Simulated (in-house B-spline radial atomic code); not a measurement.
# Ac37+: [Kr] (4d3/2)3 (4d5/2)6 4f7 (with a hole in an inner shell)

Computed with an all-electron radial atomic-structure program (B-spline basis): Dirac-Hartree-Fock, average of the jj configuration, Fermi nucleus of rms radius 5.66974 fm.

Z_r = [3n² - l(l+1)]/(2<r>); Z_e = n√(-2ε); the last column is Slater's effective charge. Values are occupation-weighted means over j. An effective charge above Z reflects the relativistic contraction of the inner shells.

| shell | electrons | ε (eV) | <r> (bohr) | Z_r | Z_e | Slater |
| --- | --- | --- | --- | --- | --- | --- |
| 1s | 2 | -108930 | 0.01433 | 104.66 | 89.48 | 88.70 |
| 2s | 2 | -21415 | 0.05941 | 100.99 | 79.35 | 84.85 |
| 2p | 6 | -18482 | 0.0549 | 91.08 | 73.71 | 84.85 |
| 3s | 2 | -6445.7 | 0.1538 | 87.75 | 65.30 | 77.75 |
| 3p | 6 | -5596.9 | 0.1564 | 79.93 | 60.85 | 77.75 |
| 3d | 10 | -4708 | 0.1433 | 73.26 | 55.81 | 67.85 |
| 4s | 2 | -2568 | 0.3257 | 73.68 | 54.95 | 61.25 |
| 4p | 6 | -2267.2 | 0.3422 | 67.20 | 51.64 | 61.25 |
| 4d | 9 | -1919.2 | 0.3497 | 60.06 | 47.51 | 50.20 |
| 4f | 7 | -1595.7 | 0.3304 | 54.47 | 43.32 | 41.90 |

The least bound orbital is 4f7/2 at -1592 eV, while the most diffuse is 4d5/2 (<r> = 0.3525 bohr against 0.3321 bohr): energy order and size order differ.

For the 1s electron the small component carries 11.8 % of the norm, the zero-frequency Breit interaction raises the level by 454.4 eV, self-energy by 306.4 eV, and vacuum polarisation lowers it by 72.86 eV.

The calculation behind this took 0.47 s (wall time) on one thread (processor not recorded).
